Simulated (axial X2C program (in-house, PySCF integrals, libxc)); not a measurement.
**Potential curves of LvH, with spin–orbit coupling**

Computed with an axial X2C code built on PySCF integrals. Two-component (2c) means X2C with spin–orbit coupling and atomic mean-field two-electron Coulomb and Gaunt terms. Basis: Lv dyall-v2z [12s14p10d6f], H dyall-v2z [5s1p] (cores contracted in-house); Gaussian nuclei, density fitting, unrestricted open shells. Masses: Lv 293 u (mass number), H 1.008 u.

State: Ω = 3/2 (⟨Sz⟩ = 0.52, ⟨Lz⟩ = 0.98 at PBE0). Energies in eV from the fragments at the same level (Lv + H). Fits are polynomials in 1 − R0/R over 0.85 to 1.23 times the lowest point R0.

```
 R (Å)     PBE0     BP86   r2SCAN       HF
1.6835  -1.2176  -1.4363  -1.2764  -0.0792
1.7539  -1.4805  -1.7096  -1.5447  -0.3562
1.8346  -1.6735  -1.9146  -1.7429  -0.5645
1.8950  -1.7587  -2.0088  -1.8315  -0.6604
1.9555  -1.8038  -2.0631  -1.8798  -0.7156
2.0160  -1.8165  -2.0849  -1.8954  -0.7373
2.0866  -1.7986  -2.0778  -1.8809  -0.7286
2.1571  -1.7533  -2.0434  -1.8388  -0.6911
2.2478  -1.6647  -1.9690  -1.7547  -0.6099
2.3587  -1.5243  -1.8463  -1.6200  -0.4753
2.5200  -1.2831  -1.6315  -1.3884  -0.2348
```

One determinant describes the state; a PBE0 search over occupations chose it and may have missed a lower one. De is counted from the lowest determinant-based energies of the atoms at the same level, without counterpoise correction. Density functionals use the spin component along the axis (collinear). The functionals have no current-density term, which raises determinants with orbital currents, atoms included. The determinant is spin-polarised beyond a pure state at some levels (its spin-free form has ⟨S²⟩ too high), which makes Re and μ there less reliable.

Task: What are Re, ωe and De at the PBE0 level?

Result: At PBE0, 2c: Re = 2.013 Å, ωe ≈ 1400 cm⁻¹, De = 1.82 eV to Lv + H; Be follows as 4.14 cm⁻¹.

Task: Fit the BP86 curve near its minimum: give the equilibrium distance, the harmonic wavenumber and the well depth.

Result: At BP86, 2c: Re = 2.035 Å, ωe ≈ 1340 cm⁻¹, De = 2.09 eV to Lv + H; Be follows as 4.05 cm⁻¹.

Task: Fit the r2SCAN curve near its minimum: give the equilibrium distance, the harmonic wavenumber and the well depth.

Result: At r2SCAN, 2c: Re = 2.020 Å, ωe ≈ 1380 cm⁻¹, De = 1.90 eV to Lv + H; Be follows as 4.11 cm⁻¹.

Task: What are Re, ωe and De at the HF level?

Result: At HF, 2c: Re = 2.033 Å, ωe ≈ 1370 cm⁻¹, De = 0.74 eV to Lv + H; Be follows as 4.06 cm⁻¹.

Timing: 4 timed runs behind this (inputs of 2 atoms) needed 2.6 to 5.5 s of wall time each, on one thread of Intel Xeon at 2.3 GHz. The hosts were shared, so the times are rough.
